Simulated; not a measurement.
Abridged output of a molecular run:

```
Functional definition: HF
1445 factors; integrals over basis functions are off by at most 1.1e-3 eV
mean field evaluation 1: about -85108.4752 eV, gradient 2.8e1 eV
mean field evaluation 2: about -85108.7451 eV, gradient 2.8e1 eV
mean field evaluation 4: about -85111.2385 eV, gradient 2.9e0 eV
mean field evaluation 8: about -85111.2873 eV, gradient 2.1e-1 eV
mean field evaluation 16: about -85111.2876 eV, gradient 1.6e-6 eV
mean field -85111.28755833 eV, -3127.7821272659 hartree, gradient 1.6e-6 eV, S^2 0.000000; 0 other end points of the search recorded, 0 dependent functions left out
20 core orbitals not correlated: weight in the atoms' cores, before any rotation towards them, 1.000 or more for the frozen orbitals, at most 0.000 for the correlated occupied ones
reference -85111.28755833 eV, -3127.7821272659 hartree; 18, 18 occupied and 209, 209 virtual orbitals, 1445 factors
second order -20.59308250 eV of doubles, -0.00000000 eV of singles
cycle   1  -21.33323951 eV  change   -7.4e-1 eV  update   9.6e-2
cycle   2  -21.89087389 eV  change   -5.6e-1 eV  update   2.7e-2
cycle   3  -21.95568314 eV  change   -6.5e-2 eV  update   1.1e-2
cycle   4  -21.94792311 eV  change    7.8e-3 eV  update   2.8e-3
cycle   5  -21.94770249 eV  change    2.2e-4 eV  update   1.0e-3
cycle   6  -21.94727516 eV  change    4.3e-4 eV  update   3.0e-4
cycle   7  -21.94717113 eV  change    1.0e-4 eV  update   1.0e-4
cycle   8  -21.94720737 eV  change   -3.6e-5 eV  update   3.5e-5
perturbative correction -0.89618324 eV, -0.0329341266 hartree
Total energy: -85134.13094894 eV, -3128.6216063870 hartree
```

Its atoms:

Cartesian coordinates in Å:
```
C -0.8388 -0.8562 0.4627
Si 0.2713 0.6217 0.2395
S 0.0716 1.4304 -1.7320
Se 2.4778 0.1519 0.5342
H -0.7118 -1.2692 1.4661
H -0.6008 -1.6313 -0.2682
H -1.8869 -0.5715 0.3355
H -0.0022 1.6437 1.2823
H -1.2683 1.3103 -1.7607
H 2.4882 -0.8298 -0.5594
```

Question: Which basis set was used?
A. cc-pV(Q+d)Z
B. def2-TZVPP
C. def2-SVP
D. cc-pV(D+d)Z

Answer: B. It gives 247 functions.

Question: Write the keys of the input that set method, charge and spin (a neutral closed shell needs none for the last two).

Answer: 
```yaml
correlation: {method: ccsd_t}
```

Wall time of a run on this molecule (10 atoms): CCSD(T)/def2-TZVPP single point, 3 min. It ran on 4 threads of Arm Neoverse V1. The host was shared, and the program was a development build.
